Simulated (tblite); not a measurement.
Species: C2H6Ge2N (doublet state).
Bonds: N1–C2 (triple), C2–Ge3, Ge3–C4, C4–Ge5. Hydrogens: H6, H7 on Ge3; H8, H9 on C4; H10, H11 on Ge5.
Bond orders are those of one Lewis drawing.

Computed with GFN2-xTB (tblite), gas phase: L-BFGS steps from a force-field or distance-geometry start until the largest atomic force falls under 0.01 eV/Å.

Step 7: E = -380.7119 eV
```
atom  x, y, z in Å  |  force x, y, z in eV/Å
N1      3.1661   -0.1289    0.9305   -0.165  -0.086  -0.131
C2      2.2362   -0.3046    0.2832    0.159   0.017   0.107
Ge3     0.6419   -0.4331   -0.7694   -0.070   0.053   0.054
C4     -0.5237    1.0181   -0.1698   -0.114   0.192   0.073
Ge5    -1.8891    0.2151    1.0925    0.150  -0.125  -0.128
H6      0.0043   -1.7625   -0.5351    0.105  -0.169  -0.004
H7      1.0466   -0.3119   -2.2135    0.046  -0.001  -0.033
H8      0.0482    1.7936    0.3331    0.095   0.033   0.055
H9     -1.0289    1.4944   -1.0054   -0.094   0.006  -0.070
H10    -1.0188   -0.8302    1.9167   -0.180   0.081  -0.084
H11    -2.6773   -0.7473    0.1112    0.068  -0.001   0.160
```

Step 8: E = -380.7201 eV
```
atom  x, y, z in Å  |  force x, y, z in eV/Å
N1      3.1639   -0.1302    0.9283   -0.269  -0.124  -0.207
C2      2.2342   -0.3126    0.2806    0.354   0.094   0.253
Ge3     0.6431   -0.4305   -0.7657   -0.241   0.018  -0.038
C4     -0.5330    1.0256   -0.1641    0.056   0.135  -0.059
Ge5    -1.8879    0.2166    1.0917    0.067  -0.101  -0.088
H6      0.0157   -1.7722   -0.5358    0.117  -0.080  -0.013
H7      1.0500   -0.3135   -2.2145    0.027   0.007   0.023
H8      0.0513    1.7987    0.3302    0.047   0.017   0.066
H9     -1.0321    1.5011   -1.0060   -0.081  -0.024  -0.021
H10    -1.0300   -0.8289    1.9079   -0.119   0.056  -0.035
H11    -2.6697   -0.7516    0.1214    0.043   0.002   0.118
```

Step 9: E = -380.7251 eV
```
atom  x, y, z in Å  |  force x, y, z in eV/Å
N1      3.1627   -0.1328    0.9266   -0.157  -0.111  -0.133
C2      2.2338   -0.3164    0.2798    0.239   0.098   0.185
Ge3     0.6401   -0.4283   -0.7637   -0.244  -0.003  -0.068
C4     -0.5382    1.0329   -0.1613    0.140   0.067  -0.128
Ge5    -1.8855    0.2156    1.0892   -0.003  -0.035  -0.046
H6      0.0248   -1.7800   -0.5365    0.111  -0.026  -0.017
H7      1.0526   -0.3144   -2.2148    0.008   0.012   0.059
H8      0.0543    1.8023    0.3299    0.011   0.015   0.060
H9     -1.0358    1.5049   -1.0070   -0.067  -0.022   0.012
H10    -1.0393   -0.8269    1.9018   -0.059   0.019   0.007
H11    -2.6641   -0.7542    0.1300    0.019  -0.013   0.069
```

Question: Estimate the geometry and energy of step 10. (The exact step hangs on the optimiser's Hessian estimate; all steps are aligned on step 9, rigid shifts and turns removed.)

Answer: E = -380.7286 eV, largest force 0.195 eV/Å
```
atom  x, y, z in Å  |  force x, y, z in eV/Å
N1      3.1622   -0.1363    0.9252    0.030  -0.077  -0.005
C2      2.2341   -0.3182    0.2800   -0.014   0.071   0.022
Ge3     0.6338   -0.4267   -0.7632   -0.127  -0.014  -0.049
C4     -0.5397    1.0397   -0.1615    0.144   0.002  -0.131
Ge5    -1.8838    0.2145    1.0865   -0.036   0.042  -0.017
H6      0.0342   -1.7868   -0.5374    0.088  -0.001  -0.017
H7      1.0548   -0.3148   -2.2139   -0.009   0.015   0.070
H8      0.0569    1.8055    0.3306   -0.009   0.016   0.044
H9     -1.0399    1.5077   -1.0075   -0.052  -0.002   0.021
H10    -1.0477   -0.8252    1.8972   -0.007  -0.016   0.043
H11    -2.6594   -0.7567    0.1380   -0.007  -0.036   0.018
```

The energy changes by -0.0036 eV. The first-order estimate −F·Δx gives -0.0053 eV and the mean of the old and new forces, exact on a quadratic surface, -0.0036 eV. The step makes an angle of 64° with the force vector and moves no atom by more than 0.012 Å.

The cost below is that of the whole relaxation. Hardware: Arm Neoverse V2, one thread, shared host with 96 logical CPUs at a one-minute load of 78. Cost: 0.41 s of wall time.
